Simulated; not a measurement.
C₃H₈Si, SMILES `CC1C[SiH2]1`. The species carries charge 0 and has multiplicity 1.

Z-matrix (Å, degrees):
```
C
C 1 1.507
H 1 1.094 2 111.3
H 1 1.096 2 111.2 3 -119.5
H 1 1.092 2 111.5 3 119.9
C 2 1.542 1 117.7 3 47.0
Si 2 1.854 1 122.8 3 -30.1
H 2 1.088 1 113.8 3 -177.1
H 6 1.085 2 117.0 1 132.0
H 6 1.087 2 115.5 1 -4.4
H 7 1.479 2 120.3 1 -147.2
H 7 1.479 2 118.8 1 3.9
```

(1) What are the harmonic wavenumbers in cm⁻¹ at PBE0-D4/def2-TZVP (finite differences of forces, unscaled)? (Best estimate.)

(2) Is this a minimum?

(3) Give the ideal-gas thermochemistry at 298.15 K and 1 bar (rigid rotor, harmonic oscillator; point group C1, symmetry number 1).

(4) Rotational constants (cm⁻¹)?

Results:

(1) Computed: 196, 236, 327, 474, 545, 616, 653, 677, 785, 866, 912, 935, 971, 979, 1102, 1130, 1182, 1336, 1405, 1424, 1483, 1491, 2251, 2272, 3028, 3091, 3114, 3127, 3137, 3209.

(2) Yes, all 30 modes are real.

(3) Zero-point energy 256.9 kJ/mol; H(298) − E = 274.0 kJ/mol; entropy 303.6 J/(mol·K), of which translation 162.2, rotation 104.7, vibration 36.7; G(298) − E = 183.5 kJ/mol.

(4) 0.3593, 0.1476, 0.1231.

Wall times of runs on this molecule (12 atoms): PBE0-D4/def2-TZVP relaxation, 32 s; PBE0-D4/def2-TZVP vibrational analysis, 3.8 min. They ran on 2 threads of Arm Neoverse V1. The hosts were shared, and the program was a development build.
